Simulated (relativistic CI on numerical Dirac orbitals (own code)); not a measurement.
Level scheme of Ra LXX

Method of calculation: Dirac-Coulomb-Breit CI, separate exchange-only KLI orbitals for each configuration, model QED (radiative potential, 1s self-energy scaled to tabulated hydrogen-like ionisation energies), unscaled Slater integrals (own radial code, finite nucleus).

Configuration list (outside the closed core [Ne]): 3s2 3p6 3d, 3s2 3p5 3d2, 3s 3p6 3d2, 3s2 3p6 4s, 3s2 3p6 4p, 3s2 3p6 4d, 3s2 3p5 3d 4s, 3s2 3p6 4f, 3s2 3p5 3d 4p, 3p6 3d3, 3p5 3d4, 3p5 3d3 4s. Double excitations out of closed p, d and f shells are left out; levels of such configurations are missing from the list, as are those of other unlisted configurations, and high levels can miss mixing partners. These lack a partner that the ground configuration has and come out too high: 3s2 3p5 3d 4p.

The lowest level is 3s2 3p6 3d 2D_3/2, with 100 % of that term; Hund's rules for 3s2 3p6 3d give 2D with J = 3/2, in agreement.

```
No.  Configuration  Term     J   E (Ry)    %  Landé g       jj configuration (%)
  1     3s2 3p6 3d    2D   3/2   0.0000  100    0.780                3d3/2 (100)
  2     3s2 3p6 3d    2D   5/2  12.7556  100    1.182                3d5/2 (100)
  3    3s2 3p5 3d2   4D°   3/2  23.4207   35    0.930      3p3/2^3 3d3/2^2 (100)
  4    3s2 3p5 3d2   4D°   1/2  23.7765   78    0.164       3p3/2^3 3d3/2^2 (97)
  5    3s2 3p5 3d2   4F°   5/2  24.0763   32    0.989       3p3/2^3 3d3/2^2 (99)
  6    3s2 3p5 3d2   2G°   7/2  24.2165   36    1.005      3p3/2^3 3d3/2^2 (100)
  7    3s2 3p5 3d2   2P°   3/2  26.5045   35    1.308       3p3/2^3 3d3/2^2 (99)
  8    3s2 3p5 3d2   4D°   5/2  35.5931   49    1.235  3p3/2^3 3d3/2 3d5/2 (100)
  9    3s2 3p5 3d2   4G°   9/2  35.9441   69    1.156  3p3/2^3 3d3/2 3d5/2 (100)
 10    3s2 3p5 3d2   4F°   7/2  36.3019   49    1.218   3p3/2^3 3d3/2 3d5/2 (99)
 11    3s2 3p5 3d2   4D°   3/2  36.7074   49    1.086   3p3/2^3 3d3/2 3d5/2 (99)
 12    3s2 3p5 3d2   4P°   5/2  36.8523   41    1.215   3p3/2^3 3d3/2 3d5/2 (99)
 13    3s2 3p5 3d2   2H°  11/2  36.9375   74    1.119   3p3/2^3 3d3/2 3d5/2 (99)
 14    3s2 3p5 3d2   2G°   7/2  37.0967   42    1.084  3p3/2^3 3d3/2 3d5/2 (100)
 15    3s2 3p5 3d2   2S°   1/2  37.7660   35    1.612  3p3/2^3 3d3/2 3d5/2 (100)
 16    3s2 3p5 3d2   2F°   7/2  38.1495   36    1.110   3p3/2^3 3d3/2 3d5/2 (99)
 17    3s2 3p5 3d2   4D°   5/2  38.3177   49    1.243  3p3/2^3 3d3/2 3d5/2 (100)
 18    3s2 3p5 3d2   2G°   9/2  38.5867   64    1.085   3p3/2^3 3d3/2 3d5/2 (99)
 19    3s2 3p5 3d2   4S°   3/2  38.6744   37    1.449   3p3/2^3 3d3/2 3d5/2 (99)
 20    3s2 3p5 3d2   2D°   3/2  40.3938   46    0.865   3p3/2^3 3d3/2 3d5/2 (98)
 21    3s2 3p5 3d2   2F°   5/2  40.9651   81    0.874   3p3/2^3 3d3/2 3d5/2 (98)
 22    3s2 3p5 3d2   2P°   1/2  41.5206   74    0.622   3p3/2^3 3d3/2 3d5/2 (97)
 23    3s2 3p5 3d2   4G°  11/2  48.6339   74    1.208       3p3/2^3 3d5/2^2 (99)
 24    3s2 3p5 3d2   2D°   5/2  49.4247   53    1.197      3p3/2^3 3d5/2^2 (100)
 25    3s2 3p5 3d2   4F°   9/2  49.6316   50    1.191       3p3/2^3 3d5/2^2 (99)
 26    3s2 3p5 3d2   2F°   7/2  49.9805   51    1.224       3p3/2^3 3d5/2^2 (99)
 27    3s2 3p5 3d2   2P°   1/2  50.6739   59    1.100      3p3/2^3 3d5/2^2 (100)
 28    3s2 3p5 3d2   2F°   7/2  52.0249   46    1.163       3p3/2^3 3d5/2^2 (98)
 29    3s2 3p5 3d2   2P°   3/2  52.8809   52    1.263      3p3/2^3 3d5/2^2 (100)
 30    3s2 3p5 3d2   2D°   5/2  53.8288   57    1.158       3p3/2^3 3d5/2^2 (98)
```

Energies count from the lowest computed level; ° marks odd parity. Filled j subshells are mostly left out of the jj labels.

The mean weight of the leading LS term, summed over parents, in these 30 levels is 55 %, and that of the leading jj configuration (from the same eigenvectors) 99 %, so jj coupling describes them better and the LS labels are nominal.

At this charge energies of transitions that change n are usually good to better than 1 %, and those within a shell (Δn = 0) to a few per cent.

LS names give the leading component of a level, which can be under half, so a name can repeat, a term be missing and a line seem to break the LS rules.

The run behind this took 0.43 s (wall time) on one thread of Arm Neoverse V2. The host was shared with other jobs.
